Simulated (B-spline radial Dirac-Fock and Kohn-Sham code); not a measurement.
## EELS cross sections of the Cf N1 (4s) edge

System: atomic californium, [Rn] 5f10 7s2. The computed values come from a radial B-spline solver: the first Born approximation with generalised oscillator strengths from a Dirac-Hartree-Slater potential (longitudinal and transverse terms; continuum final states only, so no white lines or fine structure). The edge is taken at 1813.0 eV (tabulated value).

Edge shape dσ/dE in barn per eV:

```csv
E − edge (eV),"120 kV, 20 mrad","200 kV, 100 mrad","300 kV, 50 mrad"
1,0.168,0.416,0.291
3,0.164,0.402,0.283
6,0.159,0.392,0.276
10,0.155,0.386,0.272
15,0.152,0.385,0.271
20,0.151,0.384,0.270
30,0.149,0.383,0.270
40,0.148,0.381,0.269
50,0.146,0.379,0.267
65,0.142,0.377,0.264
80,0.138,0.379,0.262
100,0.134,0.386,0.262
125,0.130,0.394,0.261
150,0.125,0.395,0.258
200,0.116,0.388,0.248
250,0.108,0.376,0.237
300,0.101,0.361,0.225
```

For the first setting the maximum lies 1 eV above the edge. The intensity 300 eV above the edge is 60 % of the maximum.
